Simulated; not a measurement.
Mn(tmeda)(tfac)2 (C16H24F6MnN2O4) was relaxed with PBE-D4 (def2-SVP) in these states: neutral doublet, neutral sextet. The geometries follow in no particular order.

Single mean-field runs in def2-SVP are fitted with def2-universal-jkfit.

A:

```xyz
53

Mn    0.116    0.127    0.158
N     2.150    0.100    1.278
C     2.315   -1.225    1.893
C     3.237    0.356    0.321
C     2.046    1.172    2.287
C     0.662    1.229    2.936
N    -0.407    1.488    1.955
C    -0.415    2.880    1.483
C    -1.730    1.121    2.483
H     3.277   -1.292    2.456
H     2.304   -1.996    1.099
H     1.472   -1.450    2.570
H     4.235    0.370    0.822
H     3.056    1.318   -0.193
H     3.233   -0.443   -0.446
H     2.263    2.133    1.778
H     2.822    1.054    3.082
H     0.666    2.002    3.744
H     0.434    0.260    3.424
H    -0.632    3.592    2.316
H    -1.191    2.989    0.702
H     0.552    3.143    1.017
H    -2.005    1.742    3.369
H    -2.486    1.270    1.688
H    -1.737    0.049    2.754
O     0.655   -1.380   -1.221
C    -0.089   -2.382   -1.485
C    -0.050   -2.921   -2.897
C    -0.983   -2.980   -0.546
C    -1.167   -2.497    0.755
C    -2.127   -3.241    1.700
F    -1.437   -3.762    2.744
F    -2.796   -4.254    1.105
F    -3.046   -2.385    2.210
O    -0.614   -1.484    1.304
H     0.943   -2.732   -3.347
H    -0.807   -2.370   -3.495
H    -0.300   -3.998   -2.949
H    -1.572   -3.849   -0.863
O     0.838    1.666   -1.102
C     0.458    1.805   -2.314
C     1.464    2.405   -3.273
C    -0.816    1.406   -2.804
C    -1.792    0.790   -2.002
C    -3.064    0.251   -2.685
F    -2.978   -1.104   -2.799
F    -3.253    0.746   -3.931
F    -4.163    0.527   -1.960
O    -1.736    0.549   -0.753
H     2.304    1.690   -3.404
H     1.894    3.326   -2.830
H     1.035    2.636   -4.266
H    -1.038    1.553   -3.868
```

B:

```xyz
53

Mn   -0.002    0.015    0.044
N    -0.582    0.201    2.103
C    -1.424   -0.935    2.534
C     0.590    0.287    2.997
C    -1.348    1.471    2.120
C    -2.224    1.600    0.882
N    -1.403    1.587   -0.353
C    -0.730    2.882   -0.569
C    -2.244    1.287   -1.535
H    -1.723   -0.814    3.600
H    -0.851   -1.875    2.426
H    -2.324   -1.022    1.903
H     0.273    0.449    4.052
H     1.243    1.109    2.658
H     1.162   -0.656    2.921
H    -0.616    2.301    2.159
H    -1.973    1.546    3.041
H    -2.839    2.529    0.942
H    -2.926    0.746    0.818
H    -1.480    3.687   -0.746
H    -0.070    2.807   -1.453
H    -0.102    3.146    0.300
H    -3.023    2.072   -1.668
H    -1.598    1.249   -2.431
H    -2.712    0.296   -1.410
O     1.231   -1.370    0.449
C     1.055   -2.630    0.201
C     2.268   -3.499    0.421
C    -0.171   -3.195   -0.220
C    -1.336   -2.438   -0.409
C    -2.668   -3.113   -0.690
F    -3.498   -3.000    0.390
F    -2.546   -4.430   -0.965
F    -3.310   -2.529   -1.730
O    -1.448   -1.156   -0.287
H     2.679   -3.335    1.440
H     3.069   -3.209   -0.292
H     2.046   -4.574    0.288
H    -0.228   -4.279   -0.372
O     1.406    1.236    0.427
C     2.377    1.562   -0.368
C     3.448    2.432    0.240
C     2.437    1.179   -1.725
C     1.439    0.413   -2.349
C     1.468    0.191   -3.855
F     1.362   -1.118   -4.170
F     2.600    0.662   -4.431
F     0.418    0.830   -4.446
O     0.391   -0.101   -1.796
H     3.904    1.919    1.113
H     3.009    3.379    0.621
H     4.248    2.680   -0.483
H     3.276    1.531   -2.337
```

Problem. Judge from the bond lengths which geometry belongs to which state (an estimate).

Solution. A is the neutral sextet (Mn1–O49 2.107 Å, Mn1–O35 2.106 Å, Mn1–O26 2.113 Å); B is the neutral doublet (Mn1–O49 1.885 Å, Mn1–O35 1.889 Å, Mn1–O26 1.898 Å).

At PBE-D4/def2-SVP the charge 0 doublet is spin-contaminated (final ⟨S²⟩ up to 0.93, 0.75 for a pure state). At PBE0-D4/def2-TZVP a sextet lies 1.69 eV below the neutral doublet.

Run times: of two timed runs behind this (PBE-D4/def2-SVP relaxation; inputs of 53 atoms), the shorter needed 94 s of wall time and the longer 1.7 min, on one NVIDIA H100 GPU, with 4 threads of AMD EPYC 7R13. Launch command: `dft run in.yaml --threads 4 --pin off --events-out ev --progress --plain --max-ram 46080MiB --backend cuda --devices 0, --max-vram 37GiB`. The hosts and some GPUs were shared with other jobs. The program was a development build.
